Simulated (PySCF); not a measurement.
HOMO–LUMO gap of the Kohn–Sham levels of molecules with a metal or metalloid centre, at PBE and at B3LYP.

Values in eV, from PySCF. Where two bases are given, the first is that of PBE. B3LYP is a level with its own limits.

```json
[
 {"system": "Sn(H)2(Me)(NH2) singlet", "basis": "def2-TZVP", "PBE": "4.81", "B3LYP": "6.45", "PBE − B3LYP": "-1.64"},
 {"system": "Cd(F)(SiH3) singlet", "basis": "def2-TZVP", "PBE": "5.33", "B3LYP": "6.71", "PBE − B3LYP": "-1.38"},
 {"system": "Cd(tBu)(SH) singlet", "basis": "def2-TZVP", "PBE": "2.22", "B3LYP": "3.45", "PBE − B3LYP": "-1.23"},
 {"system": "Ga(H)(NH2)2 singlet", "basis": "def2-TZVP", "PBE": "4.83", "B3LYP": "6.47", "PBE − B3LYP": "-1.64"},
 {"system": "silene singlet", "basis": "def2-TZVP", "PBE": "3.55", "B3LYP": "4.94", "PBE − B3LYP": "-1.39"},
 {"system": "Cr(CO)6 singlet", "basis": "def2-TZVP", "PBE": "3.93", "B3LYP": "5.43", "PBE − B3LYP": "-1.51"},
 {"system": "V(O)(F)3 singlet", "basis": "def2-TZVP", "PBE": "4.67", "B3LYP": "6.75", "PBE − B3LYP": "-2.09"},
 {"system": "Al(H)(Br)2 singlet", "basis": "def2-TZVP", "PBE": "4.96", "B3LYP": "6.51", "PBE − B3LYP": "-1.55"},
 {"system": "Si(H)(Vi)3 singlet", "basis": "def2-SVP", "PBE": "4.98", "B3LYP": "6.69", "PBE − B3LYP": "-1.71"},
 {"system": "CO[Si](C)(N[SiH3])OC singlet", "basis": "def2-SVP", "PBE": "5.95", "B3LYP": "7.73", "PBE − B3LYP": "-1.78"},
 {"system": "B(F)(Et)(Vi) singlet", "basis": "def2-TZVP", "PBE": "4.53", "B3LYP": "6.36", "PBE − B3LYP": "-1.83"},
 {"system": "dimethyl telluride singlet", "basis": "def2-TZVP", "PBE": "3.32", "B3LYP": "4.73", "PBE − B3LYP": "-1.41"},
 {"system": "Ga2(mu-NMe2)2(H)4 singlet", "basis": "def2-SVP", "PBE": "5.35", "B3LYP": "6.98", "PBE − B3LYP": "-1.63"},
 {"system": "C[SiH](C)C#CB(O)O singlet", "basis": "def2-SVP", "PBE": "5.15", "B3LYP": "6.87", "PBE − B3LYP": "-1.72"},
 {"system": "Si(Cl)(F)2(nBu) singlet", "basis": "def2-SVP", "PBE": "7.84", "B3LYP": "9.64", "PBE − B3LYP": "-1.81"},
 {"system": "Mg(tBu)(OSiH3) singlet", "basis": "def2-SVP", "PBE": "2.26", "B3LYP": "3.46", "PBE − B3LYP": "-1.20"},
 {"system": "Si(H)(Vi)(OH)(OEt) singlet", "basis": "def2-SVP", "PBE": "5.19", "B3LYP": "7.23", "PBE − B3LYP": "-2.04"},
 {"system": "Hg(I)2 singlet", "basis": "def2-TZVP", "PBE": "2.87", "B3LYP": "4.26", "PBE − B3LYP": "-1.38"},
 {"system": "1,3-disilacyclobutane singlet", "basis": "def2-TZVP", "PBE": "5.64", "B3LYP": "7.21", "PBE − B3LYP": "-1.57"},
 {"system": "Sn(nBu)(Cl)3 singlet", "basis": "def2-SVP", "PBE": "4.10", "B3LYP": "5.67", "PBE − B3LYP": "-1.57"},
 {"system": "Si(F)2(Br)(Vi) singlet", "basis": "def2-TZVP", "PBE": "5.10", "B3LYP": "6.82", "PBE − B3LYP": "-1.72"},
 {"system": "Be(SiMe3)(OSiH3) singlet", "basis": "def2-SVP", "PBE": "5.15", "B3LYP": "6.71", "PBE − B3LYP": "-1.56"},
 {"system": "B(Me)(NH2)2 singlet", "basis": "def2-TZVP", "PBE": "5.42", "B3LYP": "7.01", "PBE − B3LYP": "-1.59"},
 {"system": "Ge(F)3(NH2) singlet", "basis": "def2-TZVP", "PBE": "5.52", "B3LYP": "7.52", "PBE − B3LYP": "-2.00"}
]
```

Problem. What do these rows say about the size and sign of the difference from B3LYP?

Solution. The mean difference from B3LYP is -1.62 eV (median -1.61) and the mean absolute one 1.62 eV (median 1.61); PBE lies above in 0 and below in 24 of 24 cases. It is closest for Mg(tBu)(OSiH3) singlet (-1.20), Cd(tBu)(SH) singlet (-1.23), Cd(F)(SiH3) singlet (-1.38) and furthest off for V(O)(F)3 singlet (-2.09), Si(H)(Vi)(OH)(OEt) singlet (-2.04), Ge(F)3(NH2) singlet (-2.00).
